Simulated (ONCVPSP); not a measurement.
# Building the ONCV potential for La (PBE, scalar-relativistic).

La (Z = 57), optimised norm-conserving Vanderbilt (ONCV), made with ONCVPSP 4.0.1 (PBE, scalar-relativistic). Core [Kr] 4d10, reference 4f1 5s2 5p6 6s2. Waves: 5s+6s: rc 2.50 bohr, ncon 4, nbas 8, qcut 6 1/bohr, 2 projectors; 5p: rc 2.55 bohr, ncon 4, nbas 8, qcut 4.5 1/bohr, 2 projectors, debl 4 Ha; d scattering state at 0.22 Ha: rc 2.70 bohr, ncon 4, nbas 7, qcut 3.3 1/bohr, 2 projectors, debl 2.6 Ha; 4f: rc 1.10 bohr, ncon 4, nbas 8, qcut 17.5 1/bohr, 1 projector. Local part: polynomial inside 0.75 bohr (lpopt 5, dvloc0 6 Ha). Core correction: Teter function, fcfact 2.25, rcfact 1.3.

**Question.** Does this generation succeed?

**Answer.** No. ONCVPSP 4.0.1 stopped with "sratom123: lschfb convergence ERROR n,l,iter= 4 3 4": the all-electron bound-state solver failed for one shell.

Time and hardware: the ONCVPSP run behind this lasted 0.04 s of wall time on one thread (processor not recorded).
